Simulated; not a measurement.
Fm4+, 96 electrons, occupied as [Hg] 5f10 6p5 6f1 (not the ground configuration).

All-electron calculation, Dirac Kohn-Sham, PBE, spin-unpolarised, spherical densities, finite nucleus; open shells fill j = l - 1/2 first; Fermi nuclear charge, rms radius 5.89 fm (estimated from 0.836 A^(1/3) + 0.57 fm). Program: a radial shooting solver on a logarithmic mesh with Libxc functionals.

Energy parts (eV):
total: -949030.53
kinetic: 1221442.74
electron-nucleus: -2499860.56
Hartree: 344593.13
exchange-correlation: -15205.84

Orbitals (lengths in bohr, moments of r in powers of bohr; <r^-3> diverges for s and p1/2; r(90%) holds 90 % of the orbital's charge):
| orbital | occ. | eigenvalue (eV) | <1/r> | <r^-3> | r(90%) |
|---|---|---|---|---|---|
| 1s1/2 | 2 | -142192.3 | 143.4 | - | 0.0225 |
| 2s1/2 | 2 | -27481.31 | 37.02 | - | 0.0789 |
| 2p1/2 | 2 | -26621.32 | 37.10 | - | 0.0677 |
| 2p3/2 | 4 | -20775.22 | 25.12 | 48060 | 0.0828 |
| 3s1/2 | 2 | -7156.744 | 13.32 | - | 0.192 |
| 3p1/2 | 2 | -6753.710 | 13.26 | - | 0.184 |
| 3p3/2 | 4 | -5377.572 | 10.07 | 12370 | 0.212 |
| 3d3/2 | 4 | -4742.064 | 9.977 | 2221 | 0.188 |
| 3d5/2 | 6 | -4477.632 | 9.396 | 1620 | 0.196 |
| 4s1/2 | 2 | -1947.931 | 5.717 | - | 0.400 |
| 4p1/2 | 2 | -1759.583 | 5.614 | - | 0.400 |
| 4p3/2 | 4 | -1385.990 | 4.525 | 3420 | 0.454 |
| 4d3/2 | 4 | -1088.277 | 4.352 | 586.6 | 0.456 |
| 4d5/2 | 6 | -1021.938 | 4.147 | 415.0 | 0.471 |
| 4f5/2 | 6 | -629.6695 | 3.909 | 107.6 | 0.464 |
| 4f7/2 | 8 | -611.2428 | 3.832 | 99.52 | 0.471 |
| 5s1/2 | 2 | -489.1075 | 2.596 | - | 0.800 |
| 5p1/2 | 2 | -411.0840 | 2.486 | - | 0.830 |
| 5p3/2 | 4 | -314.2025 | 2.070 | 881.8 | 0.944 |
| 5d3/2 | 4 | -199.6828 | 1.854 | 130.2 | 1.05 |
| 5d5/2 | 6 | -185.2673 | 1.772 | 90.38 | 1.09 |
| 6s1/2 | 2 | -110.9551 | 1.110 | - | 1.72 |
| 6p1/2 | 2 | -86.4908 | 1.004 | - | 1.90 |
| 6p3/2 | 3 | -69.1582 | 0.8383 | 152.0 | 2.20 |
| 5f5/2 | 6 | -58.9267 | 1.308 | 13.66 | 1.56 |
| 5f7/2 | 4 | -56.6933 | 1.276 | 12.34 | 1.60 |
| 6d3/2 | 0 | -40.5016 | 0.6382 | 15.06 | 2.89 |
| 6d5/2 | 0 | -38.8526 | 0.6120 | 10.37 | 3.00 |
| 7s1/2 | 0 | -37.3232 | 0.4842 | - | 3.73 |
| 6f5/2 | 1 | -18.4669 | 0.3422 | 0.8594 | 5.24 |
| 6f7/2 | 0 | -18.3250 | 0.3392 | 0.8167 | 5.29 |

The highest occupied level is 6f5/2 at -18.467 eV. The configuration is held as typed, so some empty levels lie below it. The electron density at the nucleus is 1.218e+07 e/bohr^3.

Time and hardware: the run behind this took 0.2 s on one thread (processor not recorded).
